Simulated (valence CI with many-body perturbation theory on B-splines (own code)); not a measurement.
**Which ion has this spectrum?**

A relativistic CI+MBPT calculation for an atom or ion with 14 electrons gives these levels (Ry):

| J | Parity | E | g |
| --- | --- | --- | --- |
| 0 | even | 0.00 |  |
| 1 | even | 144.54 | 1.48 |
| 2 | even | 145.46 | 1.14 |
| 2 | odd | 166.76 | 1.46 |
| 1 | odd | 169.12 | 1.02 |
| 2 | odd | 169.49 | 0.75 |
| 1 | odd | 175.69 | 0.91 |
| 1 | even | 192.29 | 0.46 |
| 2 | even | 193.21 | 1.08 |
| 2 | odd | 200.39 | 1.27 |
| 3 | odd | 200.70 | 1.08 |
| 3 | even | 222.68 | 1.31 |
| 2 | even | 224.40 | 1.03 |
| 2 | even | 291.06 | 1.30 |

The energies are calculated, and their last digits are not significant.

Question: Which is it?
A. Sg92+
B. Rf90+
C. Md87+
D. Lr89+

Answer: B. Rf90+, ground level (3s^2 3p1/2^2) J=0.

The calculation behind this took 3 min on one thread of Arm Neoverse V2. The host was shared with other jobs, which can slow a run.
